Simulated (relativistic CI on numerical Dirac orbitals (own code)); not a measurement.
# Calculated levels, Bk³⁸⁺

Computed by Dirac-Coulomb-Breit CI, orbitals from a KLI potential per configuration, a model potential for QED, unscaled Slater integrals (own radial code, finite nucleus).

Configurations in the expansion (outside the closed core [Ar] 3d10): 4s2 4p6 4d10 4f13, 4s2 4p6 4d10 4f12 5s, 4s2 4p6 4d9 4f14, 4s2 4p6 4d10 4f11 5s2, 4s2 4p6 4d10 4f12 5p, 4s2 4p6 4d10 4f11 5s 5p, 4s2 4p5 4d10 4f14, 4s2 4p6 4d10 4f12 5d, 4s2 4p6 4d10 4f11 5p2, 4s2 4p6 4d10 4f11 5s 5d, 4s2 4p6 4d9 4f13 5s, 4s2 4p6 4d9 4f12 5s2, 4s2 4p6 4d10 4f11 5p 5d, 4s 4p6 4d10 4f14, 4s2 4p6 4d10 4f12 5f, 4s2 4p6 4d9 4f12 5s 5p, 4s2 4p6 4d8 4f14 5s, 4s2 4p6 4d9 4f13 5p, 4s2 4p6 4d10 4f12 6s, 4s2 4p6 4d10 4f11 5d2, 4s2 4p6 4d10 4f12 5g, 4s2 4p6 4d9 4f12 5p2, 4s2 4p6 4d8 4f14 5p, 4s2 4p6 4d10 4f12 6p, 4s2 4p6 4d8 4f13 5s2, 4s2 4p6 4d9 4f13 5d, 4s2 4p5 4d10 4f12 5s2, 4s2 4p6 4d10 4f12 6d, 4s2 4p6 4d8 4f14 5d, 4s2 4p5 4d10 4f13 5s, 4s2 4p5 4d9 4f14 5s, 4s2 4p6 4d10 4f12 7s, 4s2 4p6 4d9 4f13 6s. Levels of other configurations are missing.

The lowest level is 4s2 4p6 4d10 4f13 2F°_7/2, with 100 % of that term; Hund's rules for 4s2 4p6 4d10 4f13 give 2F° with J = 7/2, in agreement.

```tsv
No.	Configuration	Term	J	E (10³ cm⁻¹)	%	Lifetime (s)	jj configuration (%)
1	4s2 4p6 4d10 4f13	2F°	7/2	0.0	100		4f7/2^7 (100)
2	4s2 4p6 4d10 4f13	2F°	5/2	130.0	100	2.98e-05	4f5/2^5 4f7/2^8 (100)
3	4f12(3H) 5s	4H	13/2	1907.4	95		4f7/2^6 5s (97)
4	4f12(3H) 5s	2H	11/2	1921.2	61		4f7/2^6 5s (97)
5	4f12(3F) 5s	4F	9/2	1923.3	63	3.25e-07	4f7/2^6 5s (100)
6	4f12(3F) 5s	2F	7/2	1932.0	39	9.47e-08	4f7/2^6 5s (99)
7	4f12(1D) 5s	2D	5/2	1976.0	52	2.06e-07	4f7/2^6 5s (97)
8	4f12(1D) 5s	2D	3/2	1977.6	53	5.85e-07	4f7/2^6 5s (95)
9	4f12(3H) 5s	4H	9/2	2037.7	75	1.45e-05	4f5/2^5 4f7/2^7 5s (99)
10	4f12(3H) 5s	4H	11/2	2038.2	65	1.94e-05	4f5/2^5 4f7/2^7 5s (99)
11	4f12(3F) 5s	4F	7/2	2051.2	62	4.55e-07	4f5/2^5 4f7/2^7 5s (99)
12	4f12(1G) 5s	2G	9/2	2055.8	38	9.26e-06	4f5/2^5 4f7/2^7 5s (100)
13	4f12(3P) 5s	4P	1/2	2056.5	50		4f7/2^6 5s (94)
14	4f12(3F) 5s	4F	5/2	2060.7	64	3.72e-07	4f5/2^5 4f7/2^7 5s (99)
15	4f12(3F) 5s	2F	7/2	2063.0	57	2.26e-07	4f5/2^5 4f7/2^7 5s (99)
16	4f12(3P) 5s	4P	5/2	2103.1	56	6.81e-07	4f5/2^5 4f7/2^7 5s (95)
17	4f12(3F) 5s	4F	3/2	2105.9	40	1.77e-06	4f5/2^5 4f7/2^7 5s (89)
18	4f12(1I) 5s	2I	13/2	2118.1	95		4f5/2^5 4f7/2^7 5s (97)
19	4f12(1I) 5s	2I	11/2	2118.8	94		4f5/2^5 4f7/2^7 5s (98)
20	4f12(3P) 5s	4P	3/2	2132.9	66		4f5/2^5 4f7/2^7 5s (98)
21	4f12(3P) 5s	2P	1/2	2143.1	72		4f5/2^5 4f7/2^7 5s (99)
22	4f12(3H) 5s	4H	7/2	2172.6	65	2.37e-07	4f5/2^4 4f7/2^8 5s (99)
23	4f12(3H) 5s	2H	9/2	2181.3	48	4.08e-06	4f5/2^4 4f7/2^8 5s (99)
24	4f12(1D) 5s	2D	3/2	2222.4	46	5.68e-06	4f5/2^4 4f7/2^8 5s (92)
25	4f12(1D) 5s	2D	5/2	2223.1	46	1.60e-06	4f5/2^4 4f7/2^8 5s (96)
26	4f12(1S) 5s	2S	1/2	2331.4	64		4f5/2^4 4f7/2^8 5s (95)
27	4f12(3H) 5p	4G°	11/2	2553.7	58	1.98e-11	4f7/2^6 5p1/2 (98)
28	4f12(3H) 5p	2I°	13/2	2562.6	44	1.92e-11	4f7/2^6 5p1/2 (97)
29	4f12(1G) 5p	2F°	7/2	2569.0	32	1.97e-11	4f7/2^6 5p1/2 (100)
30	4f12(3F) 5p	2G°	9/2	2575.2	36	1.92e-11	4f7/2^6 5p1/2 (100)
31	4f12(1D) 5p	2D°	3/2	2619.8	38	1.97e-11	4f7/2^6 5p1/2 (97)
32	4f12(1D) 5p	2F°	5/2	2623.2	46	1.93e-11	4f7/2^6 5p1/2 (97)
33	4f12(3H) 5p	4I°	11/2	2683.9	52	1.92e-11	4f5/2^5 4f7/2^7 5p1/2 (100)
34	4f12(3H) 5p	4G°	9/2	2685.0	33	1.94e-11	4f5/2^5 4f7/2^7 5p1/2 (100)
35	4f12(3F) 5p	4G°	7/2	2697.7	30	1.96e-11	4f5/2^5 4f7/2^7 5p1/2 (99)
36	4f12(1S) 5p	2P°	1/2	2701.3	50	1.95e-11	4f7/2^6 5p1/2 (95)
37	4f12(1G) 5p	2H°	9/2	2704.1	34	1.89e-11	4f5/2^5 4f7/2^7 5p1/2 (99)
38	4f12(3F) 5p	4F°	5/2	2704.8	40	1.94e-11	4f5/2^5 4f7/2^7 5p1/2 (100)
39	4f12(3F) 5p	2F°	7/2	2712.6	31	1.87e-11	4f5/2^5 4f7/2^7 5p1/2 (100)
40	4f12(3P) 5p	4P°	3/2	2747.2	27	1.95e-11	4f5/2^5 4f7/2^7 5p1/2 (93)
41	4f12(3P) 5p	2D°	5/2	2753.9	27	1.89e-11	4f5/2^5 4f7/2^7 5p1/2 (93)
42	4f12(1I) 5p	2K°	13/2	2763.1	70	1.93e-11	4f5/2^5 4f7/2^7 5p1/2 (97)
43	4f12(1I) 5p	2H°	11/2	2767.8	62	1.91e-11	4f5/2^5 4f7/2^7 5p1/2 (98)
44	4f12(3P) 5p	4P°	1/2	2773.6	53	1.97e-11	4f5/2^5 4f7/2^7 5p1/2 (100)
45	4f12(3P) 5p	4D°	3/2	2787.2	47	1.88e-11	4f5/2^5 4f7/2^7 5p1/2 (99)
46	4f12(3H) 5p	4I°	9/2	2819.4	49	1.93e-11	4f5/2^4 4f7/2^8 5p1/2 (99)
47	4f12(3H) 5p	2G°	7/2	2836.2	41	1.83e-11	4f5/2^4 4f7/2^8 5p1/2 (99)
48	4f12(1D) 5p	2F°	5/2	2868.6	44	1.91e-11	4f5/2^4 4f7/2^8 5p1/2 (95)
49	4f12(1D) 5p	2D°	3/2	2877.6	40	1.85e-11	4f5/2^4 4f7/2^8 5p1/2 (96)
50	4f12(1S) 5p	2P°	1/2	2980.1	72	1.89e-11	4f5/2^4 4f7/2^8 5p1/2 (95)
51	4s2 4p6 4d9 4f14	2D	5/2	3209.8	100	3.25e-13	4d5/2^5 (100)
52	4f12(3H) 5p	4I°	15/2	3442.2	94	1.40e-12	4f7/2^6 5p3/2 (98)
53	4f12(3H) 5p	2G°	9/2	3452.1	62	1.49e-12	4f7/2^6 5p3/2 (97)
54	4f12(3F) 5p	4G°	11/2	3453.0	47	1.43e-12	4f7/2^6 5p3/2 (98)
55	4f12(1G) 5p	2G°	9/2	3467.4	45	1.41e-12	4f7/2^6 5p3/2 (99)
56	4f12(3H) 5p	4H°	13/2	3469.3	67	1.36e-12	4f7/2^6 5p3/2 (97)
57	4f12(3F) 5p	2F°	7/2	3470.0	48	1.45e-12	4f7/2^6 5p3/2 (99)
58	4f12(1G) 5p	2F°	5/2	3474.3	41	1.44e-12	4f7/2^6 5p3/2 (99)
59	4f12(3F) 5p	4G°	11/2	3481.8	46	1.35e-12	4f7/2^6 5p3/2 (98)
60	4f12(1D) 5p	2D°	5/2	3509.4	49	1.44e-12	4f7/2^6 5p3/2 (97)
61	4f12(1D) 5p	2P°	3/2	3518.5	43	1.45e-12	4f7/2^6 5p3/2 (94)
62	4f12(1D) 5p	2F°	7/2	3531.9	51	1.34e-12	4f7/2^6 5p3/2 (95)
63	4f12(1D) 5p	2P°	1/2	3537.7	58	1.36e-12	4f7/2^6 5p3/2 (95)
64	4f12(3H) 5p	4G°	7/2	3566.2	57	1.50e-12	4f5/2^5 4f7/2^7 5p3/2 (99)
65	4f12(3H) 5p	4I°	13/2	3572.2	69	1.40e-12	4f5/2^5 4f7/2^7 5p3/2 (100)
66	4f12(3H) 5p	4G°	9/2	3578.1	41	1.43e-12	4f5/2^5 4f7/2^7 5p3/2 (98)
67	4f12(3H) 5p	4H°	11/2	3591.7	37	1.37e-12	4f5/2^5 4f7/2^7 5p3/2 (99)
68	4f12(3H) 5p	4G°	5/2	3594.1	29	1.45e-12	4f5/2^5 4f7/2^7 5p3/2 (96)
69	4f12(3H) 5p	2I°	11/2	3596.8	36	1.37e-12	4f5/2^5 4f7/2^7 5p3/2 (99)
70	4f12(1G) 5p	2G°	7/2	3597.2	36	1.43e-12	4f5/2^5 4f7/2^7 5p3/2 (98)
```

Energies count from the lowest computed level; ° marks odd parity; lifetimes are radiative, by E1, M1, E2, M2 decay to levels of this space only; some are left blank where a channel outside the calculation adds to the decay or the decay crosses a small, uncertain gap. Percentages are summed over parent terms; the parents shown are those of the largest component, closed shells are left out there. Filled j subshells are mostly left out of the jj labels.

The mean weight of the leading LS term, summed over parents, in these 70 levels is 54 %, and that of the leading jj configuration (from the same eigenvectors) 98 %, so jj coupling describes them better and the LS labels are nominal.

At this charge energies of transitions that change n are usually good to better than 1 %, and those within a shell (Δn = 0) to a few per cent.

LS names give the leading component of a level, which can be under half, so a name can repeat, a term be missing and a line seem to break the LS rules.

Timing: the calculation behind this took 16 s of wall time on one thread (processor not recorded).
